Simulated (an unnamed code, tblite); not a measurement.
Cost and result up the ladder for Si(amdMe)2 (C₈H₁₈N₄Si) (31 atoms). Charge 0, multiplicity 1. Geometry: PBE-D4/def2-SVP.

```tsv
atom	x (Å)	y (Å)	z (Å)
Si1	-0.467	-0.705	0.856
N2	1.340	0.138	1.553
C3	1.960	0.583	2.772
C4	1.966	-0.525	0.588
C5	3.441	-0.790	0.482
N6	1.042	-1.042	-0.246
C7	1.297	-1.782	-1.450
H8	2.540	-0.208	3.304
H9	1.175	0.931	3.473
H10	2.652	1.443	2.607
H11	3.682	-1.809	0.856
H12	4.028	-0.062	1.073
H13	3.778	-0.742	-0.572
H14	0.328	-2.093	-1.885
H15	1.906	-2.701	-1.284
H16	1.820	-1.171	-2.223
N17	-1.730	-0.728	-0.837
C18	-2.632	-1.600	-1.540
C19	-1.937	0.570	-0.641
C20	-3.030	1.411	-1.236
N21	-1.067	1.006	0.291
C22	-0.918	2.357	0.755
H23	-3.696	-1.517	-1.212
H24	-2.326	-2.652	-1.370
H25	-2.614	-1.431	-2.643
H26	-3.874	1.518	-0.520
H27	-3.426	0.964	-2.167
H28	-2.665	2.432	-1.463
H29	-0.137	2.376	1.539
H30	-1.852	2.779	1.194
H31	-0.587	3.051	-0.053
```

The unnamed code on 2 threads of AMD EPYC 7R13 on a shared host and a share (18 GiB) of an NVIDIA H100 80GB HBM3; xTB runs through tblite. Times are rough, summed over both states, and most runs start from the orbitals of an earlier one. PBE0-D4/def2-TZVP serves as the yardstick here, not as an exact answer. The other state is a doublet.

The xTB rows come from tblite. Single mean-field runs in def2-TZVP are fitted with def2-universal-jkfit.

Raw xTB energies of ions are shifted by several eV.

```json
{"level": "GFN2-xTB", "functions": "75", "vertical IE (eV)": "10.69", "difference from PBE0-D4/def2-TZVP (eV)": "4.45"}
{"level": "PBE-D4/def2-TZVP (with forces)", "functions": "517", "vertical IE (eV)": "6.21", "difference from PBE0-D4/def2-TZVP (eV)": "-0.02"}
{"level": "PBE0-D4/def2-TZVP", "functions": "517", "vertical IE (eV)": "6.24", "difference from PBE0-D4/def2-TZVP (eV)": "0.00"}
{"level": "GFN1-xTB", "functions": "93", "vertical IE (eV)": "11.41", "difference from PBE0-D4/def2-TZVP (eV)": "5.17"}
{"level": "BLYP-D4/def2-TZVP (with forces)", "functions": "517", "vertical IE (eV)": "6.19", "difference from PBE0-D4/def2-TZVP (eV)": "-0.05"}
```

Estimate how long each takes.

PBE-D4/def2-TZVP (with forces) 17 s; BLYP-D4/def2-TZVP (with forces) 21 s; PBE0-D4/def2-TZVP 23 s. On shared hardware such times vary by a factor of up to 3.
